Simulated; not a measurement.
Results at the PBE0-D4/def2-TZVP geometry: size of the dipole moment (PBE/def2-TZVPP) 3.39 D; LUMO energy (ωB97M-V/def2-TZVPP) 0.25 eV; HOMO–LUMO gap (PBE0/def2-TZVPP) 5.22 eV.

Each molecule was computed in one conformer, which needn't be the lowest.

**Question.** Which molecule gave them?
A. `C=[CH][Sn]([F])([F])[F]`
B. `C[O][Sn]([O]C)([O]C)[O]C`
C. `N#[C][SnH3]`
D. `C[O][Sn]([F])([Cl])[N](C)C`

**Answer.** D. The others give `N#[C][SnH3]`: 4.15, 1.03, 9.18; `C=[CH][Sn]([F])([F])[F]`: 4.74, 0.28, 7.68; `C[O][Sn]([O]C)([O]C)[O]C`: 0.00, 0.63, 6.65.

Wall-clock times of runs on species here: PBE0-D4/def2-TZVP vibrational analysis (2 runs), 46 s to 2.9 min each. They ran on 2 to 4 threads (processor not recorded). Development build of the program.
